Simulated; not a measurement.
Species: Ac21+. Configuration: [Xe] 4f14. Method: non-relativistic Kohn-Sham, LB94 model potential, spin-polarised, spherical densities, point nucleus; relativity is left out, which matters for an element this heavy; computed with a radial shooting solver on a logarithmic mesh with Libxc functionals.

Normalised radial functions P(r) = r R(r), r in bohr:

r               5p       5d
0.0009653   0.0017   0.0000
0.001257    0.0029   0.0000
0.00165     0.0049   0.0000
0.002148    0.0081   0.0001
0.00282     0.0136   0.0002
0.003672    0.0222   0.0005
0.004781    0.0358   0.0011
0.006275    0.0577   0.0023
0.008171    0.0896   0.0048
0.01073     0.1371   0.0101
0.01397     0.1994   0.0204
0.01833     0.2780   0.0405
0.02387     0.3565   0.0761
0.03108     0.4106   0.1360
0.0408      0.3944   0.2316
0.05312     0.2576   0.3555
0.06973    -0.0277   0.4873
0.0908     -0.3704   0.5511
0.1192     -0.5811   0.4460
0.1552     -0.4091   0.1083
0.2021      0.1590  -0.3857
0.2652      0.7487  -0.7585
0.3454      0.7274  -0.6385
0.4533     -0.0844   0.0610
0.5903     -1.0497   0.9066
0.7748     -1.3923   1.3245
1.009      -0.9717   1.0630
1.314      -0.3816   0.5044
1.724      -0.0724   0.1233
2.245      -0.0062   0.0145

5p: eigenvalue -587.56 eV, 3 radial nodes at r = 0.0682, 0.190, 0.444 bohr, <r> = 0.771 bohr, 90 % of the charge inside 1.08 bohr. 5d (empty): eigenvalue -500.30 eV, 2 radial nodes at r = 0.165, 0.445 bohr, <r> = 0.819 bohr, 90 % of the charge inside 1.16 bohr.

Cost: the run behind this took 0.23 s (wall time) on one thread (processor not recorded).
